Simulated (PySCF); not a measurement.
Zero-point energy (kcal/mol) of eight silicon and germanium compounds: PBE-D3(BJ) beside TPSSh-D3(BJ), computed with PySCF for isolated molecules in the bases named; differences from unrounded values. The eight are the first of their class met in an unordered collection, after screening for sound electronic states; none was chosen by its value. Each level has its own optimised geometry.

```csv
molecule,basis,TPSSh-D3(BJ),PBE-D3(BJ),difference
"C₃H₇ClOSi, SMILES C=C(Cl)[Si@@H](C)O",def2-SVP,58.22,56.63,-1.59
"CH4ClFOSi2, SMILES F[Si@@H](Cl)C(=O)[SiH3]",def2-SVP,29.61,28.37,-1.24
"Si(F)(Me)2(SH) (C2H7FSSi), SMILES C[Si](C)(F)S",def2-SVP,53.92,52.41,-1.51
"Si(NMe2)(SH) (C2H7NSSi), SMILES CN(C)[Si]S (connectivity only; charge and spin as stated), neutral, multiplicity 1",def2-SVP,58.07,56.35,-1.73
"C₂H₈FNSi₂, SMILES C[Si@H]1CN[Si@H]1F",def2-SVP,63.82,61.90,-1.92
"C3H9FOSi, SMILES F[Si@@H](C)COC",def2-SVP,74.13,71.95,-2.18
"Ge(H)3(NMe2) (C₂H₉GeN), SMILES C[N](C)[GeH3]",def2-SVP,65.81,63.80,-2.01
"Ge(H)(OH)2(NH2) (GeH5NO2), SMILES [NH2][GeH]([OH])[OH]",def2-SVP,37.79,37.15,-0.64
```

PBE-D3(BJ) lies below TPSSh-D3(BJ) in 8 and above it in 0 of the eight; the mean signed difference is -1.60 and the largest -2.18 kcal/mol.
